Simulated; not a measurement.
Species: the seaborgium ion Sg2+. Configuration: [Rn] 5f14 6d(up 2, down 2) 7s(up 0, down 0) (spins set by hand, not the high-spin state). Method: scalar-relativistic Kohn-Sham, BLYP, spin-polarised, spherical densities, finite nucleus; Fermi nuclear charge, rms radius 5.97 fm (estimated from 0.836 A^(1/3) + 0.57 fm); computed with a radial shooting solver on a logarithmic mesh with Libxc functionals.

Radial electron density D(r) = 4 pi r^2 rho(r):

| r (bohr) | D(r) (e/bohr) |
|---|---|
| 0.001923 | 91.88 |
| 0.002627 | 117.2 |
| 0.003589 | 141.2 |
| 0.004904 | 158.1 |
| 0.006699 | 161.8 |
| 0.009079 | 151.9 |
| 0.0124 | 139.3 |
| 0.01695 | 146.0 |
| 0.02315 | 182.3 |
| 0.03163 | 216.4 |
| 0.04321 | 202.3 |
| 0.05903 | 172.7 |
| 0.08064 | 199.3 |
| 0.1102 | 207.8 |
| 0.1493 | 150.9 |
| 0.204 | 156.8 |
| 0.2787 | 144.3 |
| 0.3807 | 72.90 |
| 0.5201 | 63.76 |
| 0.7105 | 50.75 |
| 0.9707 | 27.97 |
| 1.326 | 14.77 |
| 1.812 | 6.107 |
| 2.455 | 2.027 |
| 3.354 | 0.5164 |
| 4.582 | 0.07365 |
| 6.26 | 0.003704 |

D(r) has 5 maxima, at r = 0.00618, 0.0340, 0.0977, 0.232, 0.537 bohr, and minima at 0.0135, 0.0605, 0.168, 0.454 bohr, inside which lie 1.79, 10.63, 30.29, 62.90 electrons.

The run behind this needed 0.29 s of wall time on one thread (processor not recorded).
